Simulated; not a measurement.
The numbers below are computed, except where a source is named.
Kinetic energies: the exact non-interacting value of the Kohn-Sham orbitals and orbital-free approximations, as 100 (|E| - |E exact|)/|E exact|, negative where the magnitude is too small. Species: Lu+ [Xe] 4f14 6s2; Xe3+ [Kr] 4d10 5s2 5p3; Mo [Kr] 4d5 5s1; Ac3+ [Rn]; Po4+ [Hg]. Level of theory: non-relativistic Kohn-Sham, exchange-only B88, spin-polarised, spherical densities, point nucleus (a radial shooting solver on a logarithmic mesh with Libxc functionals). Every spin shell is full or empty, so the densities are truly spherical. Functionals are evaluated on that one density, not self-consistently.

functional,Lu+,Xe3+,Mo,Ac3+,Po4+
exact (hartree),13852.4,7229.90,3975.61,23721.1,20673.6
Thomas-Fermi,-4.86,-5.19,-5.57,-4.45,-4.53
von Weizsacker,-63.10,-59.46,-55.96,-65.85,-65.17
TF + vW,+32.04,+35.35,+38.46,+29.71,+30.30
TF + vW/9,-0.76,-0.69,-0.68,-0.65,-0.66
TF + vW/5,+2.52,+2.92,+3.23,+2.39,+2.43
LC94,-0.05,+0.05,+0.07,+0.04,+0.03
Perdew 92,-0.75,-0.68,-0.67,-0.64,-0.66
Pearson,-0.93,-0.91,-0.97,-0.79,-0.81
LKT,+16.61,+18.63,+20.54,+15.30,+15.64
PG1,+12.95,+14.61,+16.18,+11.91,+12.18

Time and hardware: 5 timed runs behind this took 0.2 to 0.31 s of wall time each (median 0.29 s), on one thread (processor not recorded).
